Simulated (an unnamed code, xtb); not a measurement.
**Two structures of AlH3InNSn**

Structure X is a singlet given by its coordinates and structure Y is a singlet given by its coordinates. Both are isolated molecules in the gas phase, relaxed with B3LYP-D3(BJ)/def2-SVP.

X (Å):

```xyz
7

Al    1.2074    0.3380   -0.2118
In   -1.5070    1.1123    1.9379
N    -0.5283    0.9153   -0.1255
Sn   -0.6644   -1.5174    0.0519
H    -0.7820   -1.0027    1.8606
H    -1.0342    1.4833   -0.8098
H     2.4243    1.2633   -0.6654
```

Close contacts (Å): Al1–N3 1.83, Al1–Sn4 2.65, In2–N3 2.29, In2–Sn4 3.34, N3–Sn4 2.44, Al1–H7 1.59, In2–H5 2.24, N3–H6 1.02, Sn4–H5 1.88.

Y (Å):

```yaml
atoms:
  - { symbol: Al, position_ang: [-1.5951, 0.4507, 0.7793] }
  - { symbol: In, position_ang: [1.5112, -0.5868, -0.6660] }
  - { symbol: N, position_ang: [-0.2911, 0.5472, -0.4348] }
  - { symbol: Sn, position_ang: [-3.6239, 0.6924, 2.2369] }
  - { symbol: H, position_ang: [-0.4028, 1.2663, -1.1584] }
  - { symbol: H, position_ang: [-3.4221, 0.5240, 0.3065] }
  - { symbol: H, position_ang: [-2.3050, 1.9864, 1.6239] }
```

Close contacts (Å): Al1–N3 1.78, Al1–Sn4 2.51, In2–N3 2.14, Al1–H6 1.89, Al1–H7 1.89, N3–H5 1.03, Sn4–H6 1.95, Sn4–H7 1.95.

Which of the two would you expect CCSD(T)/def2-SVP + ΔMP2/def2-TZVPP electronic energies to favour?

Structure X; the calculation gives E(Y) − E(X) = +3.1 kcal/mol.

The same difference at several levels:

```csv
level,geometry,E(Y) − E(X) (kcal/mol),departure from the last row (kcal/mol),"job, with rough time for the two"
B3LYP-D3(BJ)/def2-SVP,B3LYP-D3(BJ)/def2-SVP,+5.8,+2.7,"optimisation, 95 s"
HF/def2-SVP,B3LYP-D3(BJ)/def2-SVP,+3.2,+0.1,part of the CCSD(T) run
MP2/def2-SVP,B3LYP-D3(BJ)/def2-SVP,+5.2,+2.1,part of the CCSD(T) run
CCSD(T)/def2-SVP,B3LYP-D3(BJ)/def2-SVP,+4.8,+1.7,single point
CCSD(T)/def2-SVP + ΔMP2/def2-TZVPP,B3LYP-D3(BJ)/def2-SVP,+3.1,,"single point, 44 s"
```

The levels shown agree on the order. The largest departure from CCSD(T)/def2-SVP + ΔMP2/def2-TZVPP is that of B3LYP-D3(BJ)/def2-SVP, 2.7 kcal/mol. Levels run at GFN2-xTB geometries aren't shown. The last row adds to CCSD(T) the change of the MP2 difference between the two basis sets, here −1.7 kcal/mol.

With harmonic frequencies from B3LYP-D3(BJ)/def2-SVP (ideal gas, rigid rotor, one conformer each, 298.15 K, 1 atm): on the last row, ΔE + ΔZPE = +2.2 kcal/mol. A mode under 50 cm⁻¹ makes harmonic enthalpies and free energies unreliable, so none is given.

The correlated steps freeze 14 core orbitals; the filled d shell of In and Sn is correlated, in a basis made for valence electrons. Atoms past krypton carry core potentials in the def2 sets and no spin–orbit term is included. Codes used: unnamed code; the last row on 1 thread of Intel(R) Xeon(R) 6975P-C (Granite Rapids) on a shared host.

Timing: 14 timed runs behind this (inputs of 7 atoms), on one thread of Intel Xeon 6975P-C (Granite Rapids). The machines were shared, so the times are rough. The unnamed code was a development build.
